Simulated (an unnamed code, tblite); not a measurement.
Removing and adding an electron: Ag(NCMe)Cl (C2H3AgClN). Total charge 0; singlet. Geometry: PBE0-D4/def2-SVP. The unnamed code, gas phase; energy differences of separate SCF runs; the oxidised species was run as a doublet alone; the reduced species was run as a doublet alone.

```csv
atom,x (Å),y (Å),z (Å)
Ag1,-1.2845,-2.2809,-1.1563
N2,-0.3472,-0.6200,-0.3170
C3,0.1693,0.2988,0.1496
C4,0.8178,1.4517,0.7356
H5,1.8290,1.1810,1.0720
H6,0.2365,1.8097,1.5975
H7,0.8906,2.2581,-0.0083
Cl8,-2.3117,-4.0984,-2.0732
```

In the def2 sets Ag takes a core potential; there is no spin–orbit coupling. The xTB rows come from tblite. HOMO above LUMO, or a gap near zero within one spin, warns that the state may not be the lowest or that an electron is smeared out.

```json
{"level": "GFN1-xTB", "−HOMO (eV)": "10.67", "vertical IE (eV)": "13.74", "−LUMO (eV)": "7.88", "vertical EA (eV)": "4.49", "HOMO–LUMO gap (eV)": "2.79", "IE − EA (eV)": "9.24", "remarks": "–"}
{"level": "PBE-D4/def2-TZVPD", "−HOMO (eV)": "5.56", "vertical IE (eV)": "–", "−LUMO (eV)": "1.99", "vertical EA (eV)": "-0.04", "HOMO–LUMO gap (eV)": "3.57", "IE − EA (eV)": "–", "remarks": "HOMO above zero (-1 doublet)"}
{"level": "r2SCAN-D4/def2-TZVPD", "−HOMO (eV)": "5.76", "vertical IE (eV)": "–", "−LUMO (eV)": "1.75", "vertical EA (eV)": "-0.16", "HOMO–LUMO gap (eV)": "4.01", "IE − EA (eV)": "–", "remarks": "HOMO above zero (-1 doublet)"}
{"level": "PBE0-D4/def2-TZVPD", "−HOMO (eV)": "6.73", "vertical IE (eV)": "–", "−LUMO (eV)": "1.00", "vertical EA (eV)": "-0.15", "HOMO–LUMO gap (eV)": "5.74", "IE − EA (eV)": "–", "remarks": "HOMO above zero (-1 doublet)"}
```

(1) Estimate the rows for GFN2-xTB, PBE-D4/def2-TZVP, r2SCAN-D4/def2-TZVP, PBE0-D4/def2-TZVP.

Results:

(1) 
```json
{"level": "GFN2-xTB", "−HOMO (eV)": "9.74", "vertical IE (eV)": "13.05", "−LUMO (eV)": "7.40", "vertical EA (eV)": "3.73", "HOMO–LUMO gap (eV)": "2.34", "IE − EA (eV)": "9.32", "remarks": "–"}
{"level": "PBE-D4/def2-TZVP", "−HOMO (eV)": "5.49", "vertical IE (eV)": "8.91", "−LUMO (eV)": "1.94", "vertical EA (eV)": "–", "HOMO–LUMO gap (eV)": "3.55", "IE − EA (eV)": "–", "remarks": "gap within one spin near zero (+1 doublet)"}
{"level": "r2SCAN-D4/def2-TZVP", "−HOMO (eV)": "5.70", "vertical IE (eV)": "8.96", "−LUMO (eV)": "1.71", "vertical EA (eV)": "–", "HOMO–LUMO gap (eV)": "3.99", "IE − EA (eV)": "–", "remarks": "–"}
{"level": "PBE0-D4/def2-TZVP", "−HOMO (eV)": "6.67", "vertical IE (eV)": "9.00", "−LUMO (eV)": "0.95", "vertical EA (eV)": "–", "HOMO–LUMO gap (eV)": "5.72", "IE − EA (eV)": "–", "remarks": "–"}
```

   A HOMO above zero means that the electron is unbound at that level or that self-interaction error raises the level; the energy of removing that electron tells which. Raw xTB energy differences between charge states are shifted by several eV; the methods need an empirical correction for them. A negative affinity means that the extra electron isn't bound; its size then hangs on the basis.

Wall times with 8 atoms in the input: PBE-D4/def2-TZVPD single point in the unnamed code (2 runs), 2 to 12 s each on 4 threads; PBE0-D4/def2-TZVPD single point in the unnamed code (2 runs), 2.8 to 17 s each on 4 threads; PBE0-D4/def2-TZVP single point in the unnamed code (2 runs), 2.2 to 22 s each on 4 threads; PBE-D4/def2-TZVP single point in the unnamed code (2 runs), 1.6 to 26 s each on 4 threads; r2SCAN-D4/def2-TZVPD single point in the unnamed code (2 runs), 4.5 to 33 s each on 4 threads; r2SCAN-D4/def2-TZVP single point in the unnamed code (2 runs), 3.3 to 44 s each on 4 threads. They ran on Arm Neoverse V1. The times give a sense of scale, and aren't a controlled comparison. The hosts were shared, and the unnamed code was a development build.
